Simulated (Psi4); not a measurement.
Psi4 was given this input:
```
memory 2 GB

molecule {
0 1
  Se    0.00136488    0.00124916    0.68646471
  Cl    1.04133364    1.25945705   -0.69083200
  Cl   -1.04406340   -1.26195537   -0.68209743
}

set basis def2-tzvp

energy('tpss')
print_variables()
```

What is the computed nuclear repulsion energy (TPSS/def2-TZVP run with Psi4)?

333.1576 Eh

What is the computed dipole moment (TPSS/def2-TZVP)?

0.92 D

Predict the total energy from TPSS/def2-TZVP.

-3321.9623 Eh

Roughly what does it cost on one core?

about 15 core-seconds (a rough figure).
